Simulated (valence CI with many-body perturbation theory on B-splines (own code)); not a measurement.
**Cf³²⁺: magnetic and hyperfine properties of the levels**

Calculated by valence CI with perturbative core correlation (CI+MBPT): six valence electrons over a frozen Dirac-Fock core [Kr] 4d10 4f14, radial functions for each j: 9 s, 9 p, 8 d, 6 f, 3 g, 1 h, with the one-electron correlation potential Σ1 (screened to all orders), the two-electron term Σ2, the three-electron term Σ3, Breit, model QED; selected single and double excitations, second order for the rest, scaled by the run's own slope (own B-spline code, finite nucleus).

The last digits are not significant, and no measured levels were compared; by estimate large intervals hold to a few tenths of a per cent, small ones and those within an open d or f shell to about a per cent. Among the levels kept, up to 320 cm⁻¹ of a level comes from second order outside the variational space, and about a tenth of that is noise between levels of different J, which matters for small intervals. The list stops below the first excitations out of the core.

A/g_I is the dipole constant over the nuclear g factor μ/I (μ in nuclear magnetons, uniformly magnetised nucleus), B/Q the quadrupole constant per barn. Both hold the static response of the core; the bare values leave it out. Large factors of s and p1/2 electrons are usually good to 5 to 10 %; those of open d and f shells near neutrality can be off by tens of per cent, and small factors of p3/2, d and f electrons come from cancelling terms and can be off by a factor of two or in sign, in half-filled shells by more. B is blank for J = 1/2, where it vanishes, and for nearly pure S terms. Energies count from the lowest level. Levels with J = 0 are left out.

Levels are named by their leading jj configuration (3d3/2^4 stands for four electrons in 3d with j = 3/2), which in mixed levels can hold well under half, so a name can repeat and another be missing.

| Level | E (cm⁻¹) | g | A/g_I (MHz) | A/g_I bare | B/Q (MHz/b) | B/Q bare |
| --- | --- | --- | --- | --- | --- | --- |
| (5s^2 5p1/2^2 5p3/2^2) J=2 | 0 | 1.340 | 39600 | 36300 | 8490 | 8120 |
| (5s^2 5p1/2 5p3/2^3) J=1 | 834640 | 1.499 | -126000 | -123000 | -46100 | -43800 |
| (5s^2 5p1/2 5p3/2^3) J=2 | 858620 | 1.155 | 206000 | 197000 | -101000 | -95900 |
| (5s^2 5p1/2^2 5p3/2 5d3/2) J=2 | 980620 | 1.048 | 30600 | 28400 | -1800 | -1800 |
| (5s^2 5p1/2^2 5p3/2 5d3/2) J=1 | 999000 | 1.125 | 24900 | 22800 | -40400 | -37900 |
| (5s^2 5p1/2^2 5p3/2 5d3/2) J=3 | 1002000 | 1.104 | 29100 | 26900 | 94600 | 89200 |
| (5s^2 5p1/2^2 5p3/2 5d5/2) J=4 | 1138800 | 1.259 | 18300 | 16800 | 96500 | 90400 |
| (5s^2 5p1/2^2 5p3/2 5d5/2) J=2 | 1156800 | 1.252 | 21400 | 20100 | -60000 | -57300 |
| (5s^2 5p1/2^2 5p3/2 5d5/2) J=3 | 1215800 | 1.201 | 16400 | 15200 | 1050 | 219 |
| (5s^2 5p1/2^2 5p3/2 5d5/2) J=1 | 1235200 | 1.052 | -22500 | -20500 | 11500 | 10500 |
| (5s 5p1/2^2 5p3/2^3) J=2 | 1498100 | 1.484 | 495000 | 475000 | -90500 | -86100 |
| (5s 5p1/2^2 5p3/2^3) J=1 | 1564600 | 1.176 | -404000 | -391000 | -31900 | -30200 |

The calculation behind this took 7 min (wall time) on one thread of Intel Xeon at 2.3 GHz. The host was shared, so the time is rough.
